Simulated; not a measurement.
Consider the ligand exchange at a Ge–O bond: `[OH][GeH]1[CH2][O]1` + `C=N` → `C=[N][GeH]1[CH2][O]1` + H₂O.

Gas-phase electronic energies from the program, PBE0-D4/def2-TZVP geometries. CCSD(T)/CBS is the MP2 limit (def2-TZVPP, def2-QZVPP) plus CCSD(T) − MP2 in def2-TZVPP, frozen cores. This one scheme is used for every species. DFT in def2-TZVPP. B3LYP here is the variant with VWN-RPA as its local correlation; programs differ in this. For Ge outer-core shells are correlated without core-valence functions, which leaves a few kJ/mol of doubt a bond. Scalar relativity is left out up to krypton. Each species was taken in one conformer, which may not be the lowest.

`[OH][GeH]1[CH2][O]1`:

Cartesian coordinates in Å:
```
O -1.469 0.204 1.243
Ge -0.568 0.068 -0.268
C 1.204 -0.560 -0.190
O 1.063 0.874 -0.237
H -2.086 0.940 1.247
H -1.400 0.430 -1.494
H 1.686 -1.005 -1.060
H 1.570 -0.952 0.760
```

`C=N`:

Cartesian coordinates in Å:
```
C -0.258 0.290 0.038
N 0.911 -0.180 0.068
H -1.158 -0.284 -0.210
H -0.407 1.346 0.272
H 0.912 -1.173 -0.169
```

`C=[N][GeH]1[CH2][O]1`:

Z-matrix (Å, degrees):
```
Ge
N 1 1.844
O 1 1.832 2 113.6
C 1 1.896 2 121.7 3 50.6
H 1 1.522 2 112.6 3 -132.5
C 2 1.262 1 118.4 3 -2.2
H 4 1.090 1 120.8 2 161.8
H 4 1.091 1 118.5 2 13.3
H 6 1.096 2 118.9 1 -179.0
H 6 1.098 2 124.8 1 1.3
```

H₂O:

```xyz
3

O     0.014    0.340   -0.189
H     0.313    0.155    0.704
H    -0.327   -0.495   -0.515
```

CCSD(T)/CBS gives +0.14 eV.

**Question.** Another level gave +0.30 eV. Which?
A. B3LYP/def2-TZVPP
B. PBE-D4/def2-TZVPP
C. PBE/def2-TZVPP
D. HF/def2-TZVPP

**Answer.** D. HF/def2-TZVPP 0.30, PBE 0.18, PBE-D4 0.14, B3LYP 0.23 eV.

Largest T1 diagnostic among the species: 0.015.

In def2-TZVPP, CCSD(T) changes the Hartree–Fock value by −0.12 eV (the triples alone add −0.03 eV) and MP2 changes it by −0.16 eV. The D4 term adds −0.07 eV with B3LYP and −0.04 eV with PBE0; it sums over pairs of atoms, weighted by their polarisabilities, and B3LYP, whose exchange is more repulsive, gets the larger term.

CCSD(T)/CBS has its own doubt, a few kJ/mol and more with outer-core shells, so smaller differences from it don't rank the levels.

Wall-clock times of runs on species here (3 to 10 atoms): PBE0-D4/def2-TZVPP single point (4 runs), 0.2 to 3.9 s each on 2 to 4 threads; PBE-D4/def2-TZVPP single point (4 runs), 0.25 to 3 s each on 2 to 4 threads; PBE0-D4/def2-TZVP vibrational analysis (3 runs), 0.8 s to 2.4 min each on 2 threads; PBE0-D4/def2-TZVP relaxation (4 runs), 0.8 to 68 s each on 2 to 4 threads; MP2/def2-QZVPP single point (2 runs), 18 to 25 s each on 2 to 4 threads; CCSD(T)/def2-TZVPP single point (4 runs), 0.3 s to 2.3 min each on 2 to 4 threads. They ran on Arm Neoverse V2 or Intel Xeon Platinum 8488C (where recorded). Some hosts were shared, and the program was a development build.
